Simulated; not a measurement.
The numbers below are computed, except where a source is named.
Ionisation of Ra36+, [Kr] 4d10 4f6, to Ra37+, [Kr] 4d10 4f5, under several functionals. Dirac Kohn-Sham, spin-unpolarised, spherical densities, finite nucleus; open shells fill j = l - 1/2 first; a radial shooting solver on a logarithmic mesh with Libxc functionals.

functional                                      E(Ra36+) (hartree)  Exc (hartree)  IE (eV)  -e(HOMO) (eV)  <r> HOMO (bohr)  IE error (eV)
BP86                                                   -24332.3018      -389.7505   1527.0         1493.8           0.3346           -3.0
SOGGA                                                  -24322.9573      -380.3244   1526.6         1493.5           0.3346           -3.4
AM05                                                   -24317.4354      -374.7571   1527.0         1493.8           0.3345           -3.0
LDA (Slater exchange, VWN5 correlation)                -24316.3797      -373.6832   1527.2         1494.0           0.3345           -2.8
HCTH/407                                               -24340.3200      -398.0003   1533.0         1499.8           0.3337           +3.0
LDA (Slater exchange, Perdew-Wang correlation)         -24316.3572      -373.6608   1527.2         1494.0           0.3345           -2.8
B86b exchange with PBE correlation                     -24331.3773      -388.8102   1526.9         1493.7           0.3347           -3.1
BLYP                                                   -24331.1962      -388.6236   1526.4         1493.3           0.3347           -3.6
revPBE                                                 -24330.4490      -387.8790   1526.8         1493.6           0.3346           -3.2

NIST Atomic Spectra Database: 1530 eV (theoretical). Closest: LDA (Slater exchange, VWN5 correlation). The Delta-SCF values span 6.54 eV, the total energies 23.96 hartree. The highest occupied level is 4f5/2. Spin polarisation and multiplet splitting are left out, so open shells lie too high by an amount that depends on their filling.

Beside tabulated values, note that spin-unpolarised runs miss the spin-polarisation part of the exchange energy of open shells.

Run times: 18 timed runs behind this took 0.13 to 0.23 s of wall time each (median 0.19 s), on one thread (processor not recorded).
